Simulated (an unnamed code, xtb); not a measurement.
One start relaxed at several levels (xtb for GFN2-xTB, else the unnamed code in def2-TZVP with def2 ECPs; the unnamed code runs unrestricted): Sn(OH)3 (intended: SMILES [OH][Sn]([OH])[OH]), reference geometry (rough xTB geometry).

```xyz
7

Sn    -0.4651     0.6181     0.2401
O     -0.3426     0.4462    -1.8491
H      0.3919     0.9001    -2.2633
O      1.5081     0.7809     0.9303
H      1.7081     0.2471     1.7013
O     -1.1288    -1.2474     0.9255
H     -1.6717    -1.7449     0.3152
```
Charge 0, spin multiplicity 2.

Bonds are judged by distance (1.2 times the sum of covalent radii, 1.32 for bridging hydrogen, 1.5 where pieces are held stiffly; atoms across a flat four-ring of two O, N, S or halogen bridges, and doubly bridged s-block atoms, are not joined).

The multiplicity alone is fixed; the levels may sit in different spatial states.

```tsv
level	first stationary point	lowering from it (kcal/mol)	final structure	point group	O–Sn bonds (Å)	O–H bonds (Å)	lowest mode (cm⁻¹)	rough cost (core-s, shared machine)
GFN2-xTB	minimum	0.0	same bonds	C3	2.098	0.957	92	-
B3LYP (VWN5)-D3(BJ)	minimum	0.0	same bonds	C3	1.993	0.966	87	200
```

Spin–orbit coupling is left out, which matters for heavy atoms.
GFN2-xTB: This xTB method has no spin polarisation; the multiplicity only sets the occupations.
B3LYP (VWN5)-D3(BJ): At the end point <S²> = 0.76.
